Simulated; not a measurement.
Geometry optimisation, DFT LDA, scalar-relativistic, plane waves, PAW.

The input (input.yaml):

```yaml
crystal:
  lattice:
    - [7.67918, 0.0, 0.0]
    - [0.0, 15.358359, 0.0]
    - [0.0, 0.0, 18.614362]
  atoms:
    - { symbol: H, position: [0.40939201, 0.0, 0.05372196] }
    - { symbol: H, position: [0.09060797, 0.0, 0.05372196] }
    - { symbol: H, position: [0.90939198, 0.0, 0.05372196] }
    - { symbol: H, position: [0.59060795, 0.0, 0.05372196] }
    - { symbol: H, position: [0.40939201, 0.25, 0.05372196] }
    - { symbol: H, position: [0.09060797, 0.25, 0.05372196] }
    - { symbol: H, position: [0.90939198, 0.25, 0.05372196] }
    - { symbol: H, position: [0.59060795, 0.25, 0.05372196] }
    - { symbol: H, position: [0.40939201, 0.50000001, 0.05372196] }
    - { symbol: H, position: [0.09060797, 0.50000001, 0.05372196] }
    - { symbol: H, position: [0.90939198, 0.50000001, 0.05372196] }
    - { symbol: H, position: [0.59060795, 0.50000001, 0.05372196] }
    - { symbol: H, position: [0.40939201, 0.75000001, 0.05372196] }
    - { symbol: H, position: [0.09060797, 0.75000001, 0.05372196] }
    - { symbol: H, position: [0.90939198, 0.75000001, 0.05372196] }
    - { symbol: H, position: [0.59060795, 0.75000001, 0.05372196] }
    - { symbol: Si, position: [0.24999999, 0.0, 0.10021832] }
    - { symbol: Si, position: [0.74999997, 0.0, 0.10021832] }
    - { symbol: Si, position: [0.24999999, 0.25, 0.10021832] }
    - { symbol: Si, position: [0.74999997, 0.25, 0.10021832] }
    - { symbol: Si, position: [0.24999999, 0.50000001, 0.10021832] }
    - { symbol: Si, position: [0.74999997, 0.50000001, 0.10021832] }
    - { symbol: Si, position: [0.24999999, 0.75000001, 0.10021832] }
    - { symbol: Si, position: [0.74999997, 0.75000001, 0.10021832] }
    - { symbol: Si, position: [0.24999999, 0.125, 0.17314588] }
    - { symbol: Si, position: [0.74999997, 0.125, 0.17314588] }
    - { symbol: Si, position: [0.24999999, 0.37500001, 0.17314588] }
    - { symbol: Si, position: [0.74999997, 0.37500001, 0.17314588] }
    - { symbol: Si, position: [0.24999999, 0.62500001, 0.17314588] }
    - { symbol: Si, position: [0.74999997, 0.62500001, 0.17314588] }
    - { symbol: Si, position: [0.24999999, 0.87500002, 0.17314588] }
    - { symbol: Si, position: [0.74999997, 0.87500002, 0.17314588] }
    - { symbol: Si, position: [0.0, 0.125, 0.24607344] }
    - { symbol: Si, position: [0.49999998, 0.125, 0.24607344] }
    - { symbol: Si, position: [0.0, 0.37500001, 0.24607344] }
    - { symbol: Si, position: [0.49999998, 0.37500001, 0.24607344] }
    - { symbol: Si, position: [0.0, 0.62500001, 0.24607344] }
    - { symbol: Si, position: [0.49999998, 0.62500001, 0.24607344] }
    - { symbol: Si, position: [0.0, 0.87500002, 0.24607344] }
    - { symbol: Si, position: [0.49999998, 0.87500002, 0.24607344] }
    - { symbol: Si, position: [0.0, 0.0, 0.319001] }
    - { symbol: Si, position: [0.49999998, 0.0, 0.319001] }
    - { symbol: Si, position: [0.0, 0.25, 0.319001] }
    - { symbol: Si, position: [0.49999998, 0.25, 0.319001] }
    - { symbol: Si, position: [0.0, 0.50000001, 0.319001] }
    - { symbol: Si, position: [0.49999998, 0.50000001, 0.319001] }
    - { symbol: Si, position: [0.0, 0.75000001, 0.319001] }
    - { symbol: Si, position: [0.49999998, 0.75000001, 0.319001] }
    - { symbol: Si, position: [0.24999999, 0.04845345, 0.38977968] }
    - { symbol: Si, position: [0.74999997, 0.04845345, 0.38977968] }
    - { symbol: Si, position: [0.24999999, 0.20154656, 0.37043977] }
    - { symbol: Si, position: [0.74999997, 0.20154656, 0.37043977] }
    - { symbol: Si, position: [0.24999999, 0.54845346, 0.38977968] }
    - { symbol: Si, position: [0.74999997, 0.54845346, 0.38977968] }
    - { symbol: Si, position: [0.24999999, 0.70154657, 0.37043977] }
    - { symbol: Si, position: [0.74999997, 0.70154657, 0.37043977] }
    - { symbol: H, position: [0.24999999, 0.23449013, 0.44344049] }
    - { symbol: H, position: [0.74999997, 0.23449013, 0.44344049] }
    - { symbol: H, position: [0.24999999, 0.51550989, 0.46278039] }
    - { symbol: H, position: [0.74999997, 0.51550989, 0.46278039] }
    - { symbol: H, position: [0.24999999, 0.73449014, 0.44344049] }
    - { symbol: H, position: [0.74999997, 0.73449014, 0.44344049] }
    - { symbol: W, position: [0.0, 0.37500001, 0.44612659] }
    - { symbol: F, position: [-0.41666665, 0.42183663, 0.44612659] }
    - { symbol: F, position: [-0.19327301, 0.30529415, 0.45687098] }
    - { symbol: F, position: [0.13941171, 0.2783635, 0.45687098] }
    - { symbol: F, position: [0.19327301, 0.44470587, 0.45687098] }
    - { symbol: F, position: [-0.13941171, 0.47163652, 0.45687098] }
    - { symbol: F, position: [0.0, 0.37500001, 0.55518216] }
basis:
  ecutwfc: 420.0
kpoints:
  mp_grid: { grid: [2, 1, 1] }
hamiltonian:
  xc: lda
  pseudopotentials: { kind: paw, paw: { folder: soft_1 } }
scf:
  occupations: { method: gaussian, width: 0.02 }
  lower_state_search: "off"
relax:
  f_tol: 0.03
  max_steps: 60
  adjacent_minimum: "off"
  constraints:
    - { sites: [0, 1, 2, 3, 4, 5, 6, 7, 8, 9, 10, 11, 12, 13, 14, 15, 16, 17, 18, 19, 20, 21, 22, 23] }
```

Command:

```bash
$ dft run input.yaml --threads 4 --pin off --max-ram 10240MiB --backend cpu --events-out ev --progress --plain --runs-dir out
```

Question: Where does it end, and by what steps?

Answer: It converged. Limits of this set-up: coarse k mesh, thin slab, slab without dipole correction, no dispersion correction for a molecule that may bind weakly, PAW files made for another functional. After 57 steps the energy has fallen by 16.667 eV; F66 moved furthest, 4.02 Å. Parted: Si38–Si46 (2.35 → 3.25 Å), Si43–W63 (3.05 → 5.06 Å), Si45–W63 (3.05 → 4.24 Å), Si54–H60 (1.45 → 2.05 Å), Si54–F68 (1.92 → 4.05 Å). Joined: Si38–Si54 (3.50 → 2.46 Å), Si46–F64 (2.73 → 1.65 Å), H60–W63 (2.90 → 1.74 Å).

```csv
step,energy less start (eV),largest force component (eV/Å),accepted
0,0.0000,5.877,yes
2,-9.0746,2.415,yes
4,-12.2953,1.349,yes
6,-14.0033,0.858,yes
8,-14.8085,0.789,yes
10,-15.3010,0.425,yes
12,-15.4654,0.206,yes
14,-15.5402,0.200,yes
16,-15.5605,0.130,yes
18,-15.5691,0.511,yes
20,-15.5961,0.357,yes
22,-15.6302,0.442,yes
24,-15.6850,0.324,yes
26,-15.7943,0.584,yes
28,-16.0515,0.477,yes
30,-16.2432,0.154,yes
32,-16.3493,0.125,yes
34,-16.4227,0.108,yes
36,-16.4691,0.068,yes
38,-16.4884,0.078,yes
40,-16.4946,0.035,yes
42,-16.5026,0.170,yes
44,-16.5179,0.571,yes
46,-16.5522,0.383,yes
48,-16.5793,0.561,yes
50,-16.6259,0.158,yes
52,-16.6457,0.468,yes
54,-16.6542,0.103,no
56,-16.6656,0.041,yes
57,-16.6666,0.030,yes
```

```xyz
69
Lattice="7.6792 0.0000 0.0000 0.0000 15.3584 0.0000 0.0000 0.0000 18.6144" Properties=species:S:1:pos:R:3
H 3.144 0.000 1.000
H 0.696 0.000 1.000
H 6.983 0.000 1.000
H 4.535 0.000 1.000
H 3.144 3.840 1.000
H 0.696 3.840 1.000
H 6.983 3.840 1.000
H 4.535 3.840 1.000
H 3.144 7.679 1.000
H 0.696 7.679 1.000
H 6.983 7.679 1.000
H 4.535 7.679 1.000
H 3.144 11.519 1.000
H 0.696 11.519 1.000
H 6.983 11.519 1.000
H 4.535 11.519 1.000
Si 1.920 0.000 1.865
Si 5.759 0.000 1.865
Si 1.920 3.840 1.865
Si 5.759 3.840 1.865
Si 1.920 7.679 1.865
Si 5.759 7.679 1.865
Si 1.920 11.519 1.865
Si 5.759 11.519 1.865
Si 1.899 1.917 3.158
Si 5.751 1.918 3.159
Si 1.876 5.756 3.238
Si 5.697 5.765 3.258
Si 2.093 9.570 3.173
Si 5.866 9.623 3.082
Si 1.887 13.438 3.221
Si 5.733 13.436 3.236
Si -0.015 1.931 4.456
Si 3.823 1.899 4.431
Si -0.054 5.742 4.599
Si 3.756 5.718 4.661
Si 0.105 9.605 4.348
Si 4.055 9.618 4.501
Si -0.026 13.393 4.595
Si 3.793 13.434 4.584
Si -0.010 0.017 5.839
Si 3.781 0.030 5.845
Si -0.034 3.767 5.888
Si 3.804 3.709 5.859
Si -0.214 7.781 5.743
Si 3.558 7.157 6.560
Si -0.039 11.392 5.840
Si 3.785 11.482 5.859
Si 1.882 0.833 6.810
Si 5.729 0.850 6.676
Si 1.889 3.165 7.044
Si 5.725 3.157 7.037
Si 1.602 8.388 7.121
Si 5.323 8.584 6.340
Si 1.871 10.766 7.024
Si 5.681 10.827 7.018
H 1.911 3.605 8.477
H 5.690 3.513 8.492
H 1.422 8.018 8.571
H 5.644 7.827 8.221
H 1.900 11.268 8.440
H 5.789 11.087 8.492
W -1.723 6.787 9.576
F -3.882 6.157 7.852
F -3.300 7.486 10.196
F -2.528 5.193 10.044
F -1.121 5.876 8.074
F -1.059 8.401 10.175
F -0.131 6.228 10.319
```

The run took 16 min on 4 threads of Arm Neoverse V2 (shared host), peak memory 4 GiB.
